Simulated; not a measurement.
Basis sets compared for [OsCp(CO)2(PF3)]+ (C₇H₅F₃O₂OsP⁺). Total charge 1; singlet. Geometry PBE-D4/def2-SVP. The program on 6 threads of Intel Xeon on a shared host; times are rough, and most runs start from earlier orbitals.

Cartesian coordinates in Å:
```
Os -0.315 -0.366 -0.108
C 1.003 1.480 -0.461
C 1.223 0.561 -1.537
C 1.770 -0.657 -0.995
C 1.915 -0.470 0.430
C 1.440 0.836 0.764
H 0.617 2.503 -0.551
H 1.005 0.752 -2.596
H 2.081 -1.539 -1.569
H 2.323 -1.205 1.137
H 1.442 1.284 1.766
C -0.707 -2.076 0.673
O -0.864 -3.117 1.142
C -1.581 -0.699 -1.513
O -2.288 -0.880 -2.404
P -1.899 0.637 1.147
F -1.690 0.614 2.719
F -3.400 0.144 1.038
F -2.074 2.199 0.917
```

In the def2 sets Os takes a core potential; there is no spin–orbit coupling.

| level | functions | energy (Eh) | HOMO (eV) | LUMO (eV) | wall time |
| --- | --- | --- | --- | --- | --- |
| PBE-D4/def2-SVP | 243 | -1150.2673 | -11.27 | -6.68 | 7.5 s |
| PBE0-D4/def2-SVP | 243 | -1150.2248 | -12.41 | -5.75 | 15 s |

**Question.** Estimate the rows for PBE-D4/def2-TZVP (with forces), PBE0-D4/def2-TZVP.

**Answer.** 
```csv
level,functions,energy (Eh),HOMO (eV),LUMO (eV),wall time
PBE-D4/def2-TZVP (with forces),479,-1151.2714,-11.25,-6.66,18 s
PBE0-D4/def2-TZVP,479,-1151.2312,-12.33,-5.66,42 s
```
